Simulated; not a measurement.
Basis-set extrapolation for CH6BNOSSi, SMILES `O[SiH]1CB(S)N1` (PBE0-D4/def2-TZVP geometry, frozen core). Multiplicity 1, RHF reference.

```json
{"": "HF", "def2-TZVPP": "-882.084269", "def2-QZVPP": "-882.113938"}
{"": "MP2 correlation", "def2-TZVPP": "-1.005062", "def2-QZVPP": "-1.081319"}
{"": "CCSD(T) correlation", "def2-TZVPP": "-1.095074", "def2-QZVPP": "not run"}
```

Energies in hartree. Use E(X) = E(∞) + A·exp(−7.88·√X) for Hartree–Fock and E(X) = E(∞) + B·X^(−2.97) for correlation, with X = 3 and 4, and add CCSD(T) minus MP2 of the smaller set to the MP2 limit.

Question: What is the CCSD(T) energy at the basis-set limit?

Answer: HF limit: -882.113938 + (-0.029669) × 0.13774 = -882.11802. MP2 limit: -1.081319 + (-0.076257) × 0.74074 = -1.13781. Higher-order term: -1.095074 − (-1.005062) = -0.09001. Total: -883.34584 hartree, 4.53 eV below CCSD(T)/def2-TZVPP.

Wall-clock times of runs on this molecule (12 atoms): PBE0-D4/def2-TZVPP single point, 1.8 s; CCSD(T)/def2-TZVPP single point, 99 s. They ran on 4 threads of AMD EPYC 9R45. The hosts were shared, and the program was a development build.
